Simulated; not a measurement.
Reactions of CH2ClFOZn (`O[C](F)(Cl)[ZnH]`).

Isolated molecules relaxed with PBE0-D4/def2-TZVP; ΔE leaves out vibrations. CCSD(T)/CBS adds triple-zeta CCSD(T) − MP2 to the extrapolated MP2 energy (def2 sets, frozen cores). This one scheme is used for every species. Functionals use def2-TZVPP. Elements past krypton have def2 core potentials. For Br, Te outer-core shells are correlated without core-valence functions, which leaves a few kJ/mol of doubt a bond. Scalar relativity is left out up to krypton. Each species was taken in one conformer, which may not be the lowest.

```csv
reaction,ωB97M-V (kJ/mol),r2SCAN-D4 (kJ/mol),HF/CBS(def2) (kJ/mol),B2PLYP (kJ/mol),CCSD(T)/CBS(def2) (kJ/mol)
`O[C](F)(Cl)[ZnH]` + `F[C@H]1C[C@@H]1F` → `F[C@H]1C[C@@H]1[ZnH]` + `OC(F)(F)Cl`,-48,-47,-47,-45,-48
`O[C](F)(Cl)[ZnH]` + `CN(C)[SiH3]` → `C[N](C)[ZnH]` + `OC(F)([SiH3])Cl`,38,33,44,33,33
`O[C](F)(Cl)[ZnH]` + H₂Te → `OC(F)(Cl)[TeH]` + `[ZnH2]`,49,50,61,52,47
`O[C](F)(Cl)[ZnH]` + `[SiH3]C1C=N1` → `[SiH3]C1N=[C]1[ZnH]` + `OC(F)Cl`,-49,-46,-64,-52,-50
`O[C](F)(Cl)[ZnH]` + H₂O → `OC(O)(F)Cl` + `[ZnH2]`,14,17,-3,22,29
`O[C](F)(Cl)[ZnH]` + `BNC` → `B[N](C)[ZnH]` + `OC(F)Cl`,-37,-39,-48,-42,-44
`O[C](F)(Cl)[ZnH]` + `BC([SiH3])Br` → `B[CH]([SiH3])[ZnH]` + `OC(F)(Cl)Br`,-36,-39,-22,-33,-37
`O[C](F)(Cl)[ZnH]` + `BS` → `B[S][ZnH]` + `OC(F)Cl`,-113,-115,-134,-114,-119
`O[C](F)(Cl)[ZnH]` + fluoromethane → `[CH3][ZnH]` + `OC(F)(F)Cl`,-59,-59,-54,-53,-53
`O[C](F)(Cl)[ZnH]` + `OCF` → `FC[O][ZnH]` + `OC(F)Cl`,-86,-88,-110,-91,-90
```

Largest T1 diagnostic: 0.017, for `B[S][ZnH]`.

Wall times of runs on species here (3 to 13 atoms): PBE0-D4/def2-TZVPP single point (26 runs), 0.2 to 5.5 s each on 2 to 4 threads; PBE0-D4/def2-TZVP vibrational analysis (21 runs), 0.8 s to 2.4 min each on 2 to 4 threads, plus one NVIDIA H100 GPU for one of the runs. They ran on various AMD EPYC, Arm Neoverse and Intel Xeon processors (where recorded). Some hosts and some GPUs were shared, and the program was a development build.
